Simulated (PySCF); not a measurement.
Fill in the blanks.

Cu(SMe2)(SiH3), C2H9CuSSi (singlet state).
SMILES: `C[S](C)->[Cu][SiH3]`

```tsv
property	level	value
rotational constants A, B, C	PBE0-D3(BJ)/def2-SVP	?
dipole moment	wB97X-D/def2-SVPD	?
HOMO energy	wB97X-D/def2-SVPD	-7.75 eV
LUMO energy	wB97X-D/def2-SVPD	0.91 eV
lowest singlet excitation	TDDFT wB97X-D/def2-SVPD	4.68 eV (265 nm, f = 0.070)
strongest line among the 15 lowest singlet transitions	TDDFT wB97X-D/def2-SVPD	S13 at 5.98 eV (207 nm, f = 0.197)
lowest triplet excitation (Tamm–Dancoff)	TDA wB97X-D/def2-SVPD	4.19 eV
static isotropic polarisability	wB97X-D/def2-SVPD	?
electronic spatial extent ⟨r²⟩ about the centre of nuclear charge	wB97X-D/def2-SVPD	?
13C chemical shifts (computed TMS as zero) by class	GIAO B3LYP/pcSseg-1 (pcSseg-2 on Cu)	?
1H chemical shifts (computed TMS as zero) by class	GIAO B3LYP/pcSseg-1 (pcSseg-2 on Cu)	2.75 (3 H), 2.19 (6 H) ppm
```

The electronic properties come from PySCF, for the isolated species, density fitting. Isolated species at its PBE0-D3(BJ)/def2-SVP geometry, gas phase. NMR classes are plain means over equivalent atoms (diastereotopic ones count apart unless rotation or inversion swaps them), as if these changed places fast; in this geometry the members of some classes differ.

(1) Give the electronic spatial extent ⟨r²⟩ about the centre of nuclear charge.

(2) What is the static isotropic polarisability?

(3) Give the dipole moment.

(4) What are the 13C chemical shifts (computed TMS as zero) by class?

(5) The rotational constants A, B, C?

Results:

(1) 1398 bohr².

(2) 108.4 au.

(3) 7.75 D.

(4) 22.6 (2 C) ppm.

(5) 5.282, 0.926, 0.863 GHz.

With B = h/(8π²I), that is 505.379 GHz u Å² over I, the principal moments of inertia are 95.7, 545.5 and 585.4 u Å² (most abundant isotopes); the inertial defect Ic − Ia − Ib is -55.8 u Å² (zero for a rigid planar frame, negative otherwise). The polarisability is 16.06 Å³ as a volume (1 au = 0.148185 Å³), or 1.35 au for each of the 80 electrons. The dipole matches unit charges of opposite sign 1.61 Å apart (1 e·Å = 4.8032 D). The rotational constants make it an asymmetric top with κ = (2B − A − C)/(A − C) = -0.97, nearer the prolate limit (−1).

Wall time of the runs with 14 atoms in the input: B3LYP/pcSseg-1 Cu:pcSseg-2 NMR shielding, 34 s; TDDFT wB97X-D/def2-SVPD, 75 s; PBE0-D3(BJ)/def2-SVP geometry optimisation, 94 s. They ran on one thread of Arm Neoverse V1. The times give a sense of scale, and aren't a controlled comparison. The hosts were shared, so the times are rough.
